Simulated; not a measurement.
All-electron atom: S7+ in [He] 2s1.5 2p5 3d0.5 (fractional occupations, a model configuration).

All-electron calculation, scalar-relativistic Kohn-Sham, PBE, spin-unpolarised, spherical densities, point nucleus. Program: a radial shooting solver on a logarithmic mesh with Libxc functionals.

Energy parts (eV):
part                      energy
total                 -10161.194
kinetic                10206.656
electron-nucleus      -22737.468
Hartree                 2932.274
exchange-correlation    -562.655

Orbitals (lengths in bohr, moments of r in powers of bohr):
orbital  occ.  eigenvalue (eV)      <r>   <1/r>
1s          2        -2595.745  0.09673   15.68
2s        1.5        -371.1496   0.4585   3.205
2p          5        -319.5868   0.4141   3.116
3s          0        -122.2184    1.249   1.141
3p          0        -108.4264    1.275   1.083
3d        0.5         -90.0718    1.240  0.9616

The highest occupied level is 3d at -90.072 eV. The configuration is held as typed, so some empty levels lie below it. The density falls to 0.001 e/bohr^3 at r = 2.22 bohr. Summed over all electrons, <r^2> = 2.346 bohr^2, which gives a Langevin (diamagnetic) susceptibility term of -1.86 x 10^-6 cm^3/mol.

The run behind this needed 0.05 s of wall time on one thread (processor not recorded).
